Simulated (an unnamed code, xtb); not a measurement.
## CF2SiTe: which of two structures lies lower

Structure a: the triplet with the links of `F[Si](F)=C=[Te]`. Structure b: a singlet given by its coordinates. Both are isolated molecules in the gas phase, relaxed with r2SCAN-D4/def2-SVP.

a (Å):

```xyz
5

C    -1.7837    1.2444   -0.8302
F     0.7772    0.1902   -1.6933
F     0.4411    0.0236    0.8004
Si   -0.2863    0.5264   -0.5426
Te   -3.4694    1.9214   -0.1271
```

b (Å):

| atom | x (Å) | y (Å) | z (Å) |
| --- | --- | --- | --- |
| C | 0.3825 | -0.3360 | 0.3615 |
| F | 1.4114 | -0.1554 | 1.1423 |
| F | 0.4131 | 0.0518 | -2.3324 |
| Si | -0.5595 | 0.5261 | -1.0863 |
| Te | -0.9113 | -1.8766 | 0.4181 |

Close contacts (Å): C1–F2 1.30, C1–Si4 1.93, C1–Te5 2.01, F3–Si4 1.65, Si4–Te5 2.86.

Problem. Estimate E(b) − E(a) at the level CCSD(T)/def2-SVP.

Solution. Calculated at CCSD(T)/def2-SVP: E(b) − E(a) = +10.2 kcal/mol, so structure a lies lower.

How the difference moves with the method:

```tsv
level	geometry	E(b) − E(a) (kcal/mol)	departure from the last row (kcal/mol)	job, with rough time for the two
r2SCAN-D4/def2-SVP	r2SCAN-D4/def2-SVP	+14.4	+4.3	optimisation, 4.2 min
HF/def2-SVP	r2SCAN-D4/def2-SVP	+30.8	+20.6	part of the CCSD(T) run
MP2/def2-SVP	r2SCAN-D4/def2-SVP	+10.2	0.0	part of the CCSD(T) run
CCSD(T)/def2-SVP	r2SCAN-D4/def2-SVP	+10.2		single point, 70 s
```

The levels shown agree on the order. The largest departure from CCSD(T)/def2-SVP is that of HF/def2-SVP, 20.6 kcal/mol. Levels run at GFN2-xTB geometries aren't shown. The triplet state of a needn't be its ground state.

With harmonic frequencies from r2SCAN-D4/def2-SVP (ideal gas, rigid rotor, one conformer each, 298.15 K, 1 atm): the zero-point term adds +0.1 kcal/mol; ΔH is +10.1 and ΔG +11.5 kcal/mol.

The T1 diagnostic of structure b is large, so the coupled-cluster value is less sure. Open shells are spin-unrestricted. The correlated steps freeze 12 core orbitals; the filled d shell of Te is correlated, in a basis made for valence electrons. Atoms past krypton carry core potentials in the def2 sets and no spin–orbit term is included. ΔG holds the spin degeneracy. Mirror images aren't counted in ΔG. Programs: unnamed code; the last row on 1 thread of Arm Neoverse V2 on a shared host.

Cost: 12 timed runs behind this (inputs of 5 atoms), on one thread of Arm Neoverse V2. The machines were shared, and the unnamed code was a development build.
